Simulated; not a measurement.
All-electron atom: No18+ in [Xe] 4f14 5d10 5f5 6s1 (not the ground configuration).

All-electron calculation, scalar-relativistic Kohn-Sham, XLYP, spin-polarised, spherical densities, finite nucleus; open shells are filled with parallel spins first (spin-orbit coupling, left out, can overturn this in heavy ions); Fermi nuclear charge, rms radius 5.9 fm (estimated from 0.836 A^(1/3) + 0.57 fm). Program: a radial shooting solver on a logarithmic mesh with Libxc functionals.

Energy parts (hartree):
part                       energy
total                 -36440.4802
kinetic                45057.7757
electron-nucleus      -93070.3646
Hartree                12131.1938
exchange-correlation    -559.0851

Orbitals (lengths in bohr, moments of r in powers of bohr; <r^-3> diverges for s and p1/2):
orbital,occ.,eigenvalue (hartree),<r^-3>,<r^2>
1s up,1,-5525.252,-,0.0001927
1s down,1,-5525.246,-,0.0001927
2s up,1,-1088.094,-,0.002837
2s down,1,-1088.089,-,0.002837
2p up,3,-869.1669,74740,0.002706
2p down,3,-869.1623,74740,0.002706
3s up,1,-294.0339,-,0.01824
3s down,1,-293.9844,-,0.01824
3p up,3,-234.6389,18900,0.02051
3p down,3,-234.5860,18900,0.02050
3d up,5,-191.1339,1886,0.01726
3d down,5,-191.0911,1886,0.01726
4s up,1,-89.45043,-,0.08224
4s down,1,-89.41741,-,0.08225
4p up,3,-70.10334,5262,0.09910
4p down,3,-70.07457,5260,0.09907
4d up,5,-53.51294,488.8,0.1068
4d down,5,-53.48014,488.7,0.1068
4f up,7,-36.99552,113.7,0.09962
4f down,7,-36.94617,113.7,0.09950
5s up,1,-31.26174,-,0.3255
5s down,1,-31.11536,-,0.3241
5p up,3,-24.87889,1444,0.4138
5p down,3,-24.69854,1456,0.4117
5d up,5,-18.92035,120.4,0.5204
5d down,5,-18.71637,121.5,0.5182
6s up,1,-14.34925,-,1.141
6s down,0,-14.15885,-,1.158
5f up,5,-13.14791,21.86,0.7040
5f down,0,-12.93307,21.98,0.7068

The highest occupied level is 5f up at -357.77 eV. The configuration is held as typed, so some empty levels lie below it. Summed over all electrons, <r^2> = 16.55 bohr^2, which gives a Langevin (diamagnetic) susceptibility term of -13.1 x 10^-6 cm^3/mol. The spin density at the nucleus is 6457 e/bohr^3 (1s 19, 2s -2, 3s -50, 4s 47, 5s -153, 6s 6596). Spin moment in Bohr magnetons: 6. The density falls to 0.001 e/bohr^3 at r = 1.96 bohr. The electron density at the nucleus is 1.638e+07 e/bohr^3 (large components only).

The calculation behind this took 0.3 s of wall time on one thread (processor not recorded).
